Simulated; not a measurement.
Excited configurations of the uranium ion U3+: one electron is placed in a higher orbital outside [Rn] 5f2. The ground configuration is [Rn] 5f3. Method: Dirac Kohn-Sham, PBE, spin-unpolarised, spherical densities, finite nucleus; open shells fill j = l - 1/2 first; Fermi nuclear charge, rms radius 5.8571 fm; computed with a radial shooting solver on a logarithmic mesh with Libxc functionals. Excitation = E - E(ground); binding = E(ion) - E, where the ion is the core of charge +4; n* = 4/sqrt(2 binding) in atomic units, and the quantum defect is n - n*.

outer orbital	excitation (eV)	binding (eV)	n*	quantum defect	<r> (bohr)
6d3/2	4.218	28.566	2.761	3.239	2.436
6f5/2	19.320	13.464	4.021	1.979	4.639
7p1/2	10.590	22.194	3.132	3.868	3.638
7d3/2	18.314	14.470	3.879	3.121	5.157
7f5/2	23.908	8.876	4.952	2.048	7.950

The Delta-SCF ionisation energy is 32.784 eV (NIST Atomic Spectra Database: 37 eV, measured). Self-interaction in the functional shifts the binding energies and quantum defects, so they are the method's values and not measured ones. Spin polarisation and multiplet splitting are left out, so open shells lie too high by an amount that depends on their filling.

Beside tabulated values, note that spin-unpolarised runs miss the spin-polarisation part of the exchange energy of open shells.

Timing: 7 timed runs behind this took 0.25 to 0.28 s of wall time each (median 0.27 s), on one thread (processor not recorded).
